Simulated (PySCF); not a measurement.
Isomers of C6H11O2P, mass 146.050 u with the commonest isotopes. The calculation used PBE0/pcSseg-1 in PySCF (dipole) on a GFN2-xTB geometry, gas phase. One conformer each, none proved a minimum here; rigid rotors.

Question: Order these by out-of-plane moment Σ m c² = (Ia + Ib − Ic)/2, smallest first.
A. `[O:1]=[P@@H:2]([CH2:3][OH:4])[C:5]1=[CH:6][CH2:7][CH2:8][CH2:9]1` with O1–P2–C3–O4 -48°, P2–C3–O4–H 44°, O1–P2–C5–C6 150°, C5–C6–C7–C8 11°, C6–C7–C8–C9 -17°, C7–C8–C9–C5 17°, P2–C5–C9–C8 169°
B. `[CH3:1][O:2][C:3](=[O:4])[P:5]([CH3:6])[CH:7]1[CH2:8][CH2:9]1` with C1–O2–C3–O4 0°, O2–C3–P5–C6 -154°, C3–P5–C7–C8 173°
C. `[CH3:1][C:2](=[O:3])[P:4]1[CH2:5][CH2:6][O:7][CH2:8][CH2:9]1` with C1–C2–P4–C5 60°, C2–P4–C5–C6 58°, P4–C5–C6–O7 60°, C5–C6–O7–C8 -70°, C6–O7–C8–C9 68°
D. `[CH3:1][P:2]1(=[O:3])[CH2:4][CH2:5][C:6](=[O:7])[CH2:8][CH2:9]1` with C1–P2–C4–C5 -170°, P2–C4–C5–C6 63°, C4–C5–C6–O7 111°, C5–C6–C8–C9 67°
E. `[CH2:1]=[CH:2][P:3]1(=[O:4])[CH2:5][CH2:6][O:7][CH2:8][CH2:9]1` with C1–C2–P3–O4 0°, C2–P3–C5–C6 165°, P3–C5–C6–O7 -63°, C5–C6–O7–C8 70°, C6–O7–C8–C9 -70°
F. `[CH3:1]/[CH:2]=[CH:3]\[P@H:4](=[O:5])[CH2:6][C:7]([CH3:8])=[O:9]` with C2–C3–P4–O5 -73°, C3–P4–C6–C7 -172°, P4–C6–C7–C8 -98°

Answer: B (28.88 u·Å²), A (50.98 u·Å²), F (70.48 u·Å²), E (71.32 u·Å²), D (78.14 u·Å²), C (102.58 u·Å²).

Question: Order these by dipole moment, largest first.
A. `[CH3:1]/[CH:2]=[CH:3]\[P@H:4](=[O:5])[CH2:6][C:7]([CH3:8])=[O:9]` with C2–C3–P4–O5 -73°, C3–P4–C6–C7 -172°, P4–C6–C7–C8 -98°
B. `[O:1]=[P@@H:2]([CH2:3][OH:4])[C:5]1=[CH:6][CH2:7][CH2:8][CH2:9]1` with O1–P2–C3–O4 -48°, P2–C3–O4–H 44°, O1–P2–C5–C6 150°, C5–C6–C7–C8 11°, C6–C7–C8–C9 -17°, C7–C8–C9–C5 17°, P2–C5–C9–C8 169°
C. `[CH3:1][C:2](=[O:3])[P:4]1[CH2:5][CH2:6][O:7][CH2:8][CH2:9]1` with C1–C2–P4–C5 60°, C2–P4–C5–C6 58°, P4–C5–C6–O7 60°, C5–C6–O7–C8 -70°, C6–O7–C8–C9 68°
D. `[CH2:1]=[CH:2][P:3]1(=[O:4])[CH2:5][CH2:6][O:7][CH2:8][CH2:9]1` with C1–C2–P3–O4 0°, C2–P3–C5–C6 165°, P3–C5–C6–O7 -63°, C5–C6–O7–C8 70°, C6–O7–C8–C9 -70°

Answer: B (4.47 D), A (3.92 D), D (2.96 D), C (2.22 D).

Question: Order these by rotational constant B, smallest first.
A. `[CH2:1]=[CH:2][P:3]1(=[O:4])[CH2:5][CH2:6][O:7][CH2:8][CH2:9]1` with C1–C2–P3–O4 0°, C2–P3–C5–C6 165°, P3–C5–C6–O7 -63°, C5–C6–O7–C8 70°, C6–O7–C8–C9 -70°
B. `[O:1]=[P@@H:2]([CH2:3][OH:4])[C:5]1=[CH:6][CH2:7][CH2:8][CH2:9]1` with O1–P2–C3–O4 -48°, P2–C3–O4–H 44°, O1–P2–C5–C6 150°, C5–C6–C7–C8 11°, C6–C7–C8–C9 -17°, C7–C8–C9–C5 17°, P2–C5–C9–C8 169°
C. `[CH3:1][C:2](=[O:3])[P:4]1[CH2:5][CH2:6][O:7][CH2:8][CH2:9]1` with C1–C2–P4–C5 60°, C2–P4–C5–C6 58°, P4–C5–C6–O7 60°, C5–C6–O7–C8 -70°, C6–O7–C8–C9 68°
D. `[CH3:1][P:2]1(=[O:3])[CH2:4][CH2:5][C:6](=[O:7])[CH2:8][CH2:9]1` with C1–P2–C4–C5 -170°, P2–C4–C5–C6 63°, C4–C5–C6–O7 111°, C5–C6–C8–C9 67°
E. `[CH3:1]/[CH:2]=[CH:3]\[P@H:4](=[O:5])[CH2:6][C:7]([CH3:8])=[O:9]` with C2–C3–P4–O5 -73°, C3–P4–C6–C7 -172°, P4–C6–C7–C8 -98°
F. `[CH3:1][O:2][C:3](=[O:4])[P:5]([CH3:6])[CH:7]1[CH2:8][CH2:9]1` with C1–O2–C3–O4 0°, O2–C3–P5–C6 -154°, C3–P5–C7–C8 173°

Answer: E (702.5 MHz), B (741.7 MHz), A (998.1 MHz), D (1025 MHz), F (1065 MHz), C (1187 MHz).

```tsv
SMILES	point group	Ia (u·Å²)	Ib (u·Å²)	Ic (u·Å²)	κ	μa (D)	μb (D)	μc (D)
CC(=O)P1CCOCC1	C1	250.85	425.71	471.39	-0.76	0.28	2.19	0.22
C=CP1(=O)CCOCC1	Cs	178.00	506.35	541.70	-0.93	0.73	0.00	2.87
O=[P@@H](CO)C1=CCCC1	C1	157.51	681.35	736.89	-0.96	3.66	2.52	0.44
COC(=O)P(C)C1CC1	C1	253.73	474.50	670.48	-0.50	0.70	1.86	0.96
C/C=C\[P@H](=O)CC(C)=O	C1	155.35	719.38	733.77	-0.99	2.24	2.20	2.36
CP1(=O)CCC(=O)CC1	Cs	194.45	493.28	531.44	-0.91	1.63	0.00	2.52
```

Run times: 6 timed runs behind this (PBE0/pcSseg-1 NMR shielding; inputs of 20 atoms) needed 42 s to 2.1 min of wall time each (median 1.9 min), on one thread of Arm Neoverse V1 or Intel Xeon at 2.5 GHz (where recorded). Some hosts were shared with other jobs, which can slow a run.
